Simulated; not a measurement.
Compare A (`CC[Si]O[SiH3]`) with its isomer B (`COC1[SiH2][SiH2]1`).

Gas-phase electronic energies from the program, PBE0-D4/def2-TZVP geometries. CCSD(T)/CBS adds triple-zeta CCSD(T) − MP2 to the extrapolated MP2 energy (def2 sets, frozen cores). DFT in def2-TZVPP. B3LYP here is the variant with VWN-RPA as its local correlation; programs differ in this. One conformer a species, not always the lowest.

Task: Which is lower in electronic energy at CCSD(T)/CBS, and by how much? (Estimate.)

Result: Computed: A, by 78.1 kcal/mol.

Task: Give E(B) − E(A) in kcal/mol with ωB97M-V, LDA (SPW92), CCSD/def2-TZVPP, CCSD(T)/def2-SVP, B2PLYP, B3LYP-D4, BLYP-D4. (Estimate.)

Result: The calculation gave: ωB97M-V 78.6, LDA (SPW92) 63.3, CCSD/def2-TZVPP 80.0, CCSD(T)/def2-SVP 72.6, B2PLYP 78.3, B3LYP-D4 77.7, BLYP-D4 76.2. None reverses the order clearly.

Task: Does the order hold for the free energy at 298.15 K (harmonic terms from PBE0-D4)? (Estimate.)

Result: the program gave: Yes: G(B) − G(A) = +77.9 kcal/mol, for one conformer each. Modes under 60 cm⁻¹, often nearly free rotors, make the harmonic entropy too high.

Largest T1 diagnostic: 0.013.

From r2SCAN to r2SCAN0 (25 % exact exchange), in def2-TZVPP and without D4, E(B) − E(A) moves by +2.3 kcal/mol. The D4 term adds +0.9 kcal/mol with B3LYP and +0.5 kcal/mol with PBE0; it sums over pairs of atoms, weighted by their polarisabilities, and B3LYP, whose exchange is more repulsive, gets the larger term.

Wall times of runs on species here (13 atoms): BLYP-D4/def2-TZVPP single point (2 runs), 1.6 to 2.4 s each; B3LYP-D4/def2-TZVPP single point (2 runs), 3.6 to 6 s each; wB97M-V/def2-TZVPP single point (2 runs), 7.5 to 11 s each; CCSD(T)/def2-TZVPP single point (2 runs), 2.6 to 3.6 min each. They ran on 4 threads of Intel Xeon 6975P-C (where recorded). Some hosts were shared, and the program was a development build.
